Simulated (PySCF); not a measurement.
The aim was a calculation of CH₆OSi (SMILES CO[SiH3]), singlet, at a GFN2-xTB geometry with PySCF with PBE0/6-31G*, IEF-PCM(water).

Input for PySCF:
```python
from pyscf import gto, scf, dft, solvent

mol = gto.M(
    atom='''
Si    1.03708432   -0.23924067    0.13235057
O    -0.43133578   -0.00227181   -0.51080097
C    -1.60195767    0.43784834    0.10177339
H     1.73608175   -0.68215069   -1.06080306
H     1.57341653    0.99912999    0.70781928
H     0.99719348   -1.24269778    1.20176566
H    -1.46461899    1.42782301    0.54481462
H    -2.38272208    0.49241985   -0.65852571
H    -1.91609905   -0.25407046    0.88778862
''',
    basis='6-31g*',
    verbose=3,
)

mf = dft.RKS(mol)
mf.xc = 'pbe0'
mf = mf.PCM()
mf.with_solvent.method = 'IEF-PCM'
mf.with_solvent.eps = 'water'
mf.kernel()
```

Output, abridged:

```
WARN: PCM is an experimental feature. It is still in testing.
Features and APIs may be changed in the future.

Traceback (most recent call last):
  File "input.py", line 24, in <module>
  File "<string>", line 2, in kernel
  File "site-packages/pyscf/scf/hf.py", line 2099, in scf
  File "site-packages/pyscf/scf/hf.py", line 132, in kernel
  File "site-packages/pyscf/solvent/_attach_solvent.py", line 88, in get_veff
  File "site-packages/pyscf/solvent/ddcosmo.py", line 764, in kernel
  File "site-packages/pyscf/solvent/pcm.py", line 470, in _get_vind
  File "site-packages/pyscf/solvent/pcm.py", line 433, in build
TypeError: unsupported operand type(s) for -: 'str' and 'float'
```

Problem. Find the mistake and give the fix.

Solution. Eps was given the solvent's name. The run stops with an error: `TypeError: unsupported operand type(s) for -: 'str' and 'float'`. Mend: 78.3553.
```diff
 mf.with_solvent.method = 'IEF-PCM'
-mf.with_solvent.eps = 'water'
+mf.with_solvent.eps = 78.3553
 mf.kernel()
```
The mended run converges to -406.15861 Eh.
